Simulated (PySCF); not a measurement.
In(H)(OH)2(NH3) (H6InNO2), SMILES N.[OH][InH][OH] (of its parts, which are bonded in the computed structure), neutral, multiplicity 1. Atoms are numbered in the order given.

```xyz
10

In     0.0239    -0.3027     0.2897
H      0.7858    -1.6927     0.9658
O      0.5293     1.6066     0.8285
H     -0.2368     2.1230     1.1115
O     -1.8118    -0.2441    -0.5871
H     -2.3416    -1.0329    -0.4133
N      1.0576     0.3928    -1.7013
H      1.9133     0.0095    -2.1024
H      1.2286     1.3452    -1.3581
H      0.3337     0.4322    -2.4215
```
Charge 0, spin multiplicity 1.

Geometry optimised at B3LYP-D3(BJ)/def2-SVP. The structure was generated by enumeration; whether it is a known compound was not checked. The def2 effective core potentials stand for the cores of In; spin–orbit coupling is left out. One conformer was computed; it need not be the lowest.

Calculation: IEF-PCM-M06-2X/def2-SVP run with PySCF.

The values are the electrostatic part of the solvation free energy, E(continuum) − E(gas) at the gas-phase geometry, in a cavity of scaled van der Waals radii (PySCF's table); cavitation and dispersion terms are not included. A continuum can't describe solvent molecules that bind to the metal. In vacuum the orbital gap is 9.44 eV. The dipole moment in vacuum is 3.16 D.

Computed values in water (ε = 78.36), tetrahydrofuran (ε = 7.43), toluene (ε = 2.37):
| solvent | ε | ΔG(elec) (kcal/mol) | dipole (D) | gap (eV) |
|---|---|---|---|---|
| water | 78.36 | -14.5 | 3.68 | 9.72 |
| tetrahydrofuran | 7.43 | -12.0 | 3.60 | 9.67 |
| toluene | 2.37 | -7.1 | 3.43 | 9.57 |
